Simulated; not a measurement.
Q: The table gives one normalised radial function P(r) = r R(r) (large component) of Am3+ in [Hg] 5f6.25 6p5.75 (r in bohr). All-electron calculation, Dirac Kohn-Sham, exchange-only PBE, spin-unpolarised, spherical densities, point nucleus; open shells fill j = l - 1/2 first. Program: a radial shooting solver on a logarithmic mesh with Libxc functionals.

| r | P |
|---|---|
| 0.001838 | 0.0041 |
| 0.002946 | 0.0094 |
| 0.004686 | 0.0207 |
| 0.007512 | 0.0436 |
| 0.01195 | 0.0828 |
| 0.01915 | 0.1364 |
| 0.03071 | 0.1655 |
| 0.04884 | 0.0851 |
| 0.0783 | -0.1350 |
| 0.1245 | -0.2040 |
| 0.1996 | 0.1690 |
| 0.3175 | 0.2340 |
| 0.5091 | -0.3975 |
| 0.8161 | -0.1133 |
| 1.298 | 0.7899 |
| 2.081 | 0.7147 |
| 3.309 | 0.1982 |
| 5.306 | 0.0126 |
| 8.438 | 0.0001 |

Which n and l does it have? It may be an empty orbital.

A: n = 6, l = 1: the number of nodes gives n - l - 1 = 4, the rise at small r points to l (this Dirac orbital starts as r^gamma with gamma = sqrt((l + 1)^2 - (Z/c)^2) = 1.88; the j = 3/2 orbital of l + 1 starts with the same power, but with a smaller coefficient, and then steepens), and the extent must fit the shell. The curve is that of 6p3/2; the two j differ most near the nucleus, where j = l - 1/2 has the larger amplitude, and in heavy atoms j = l - 1/2 is also the more compact. 6p3/2: eigenvalue -44.297 eV, 4 radial nodes at r = 0.0598, 0.168, 0.383, 0.861 bohr, <r> = 1.76 bohr, 90 % of the charge inside 2.54 bohr.

Cost: the run behind this took 0.26 s on one thread of Arm Neoverse V1. The host was shared, so the time is rough.
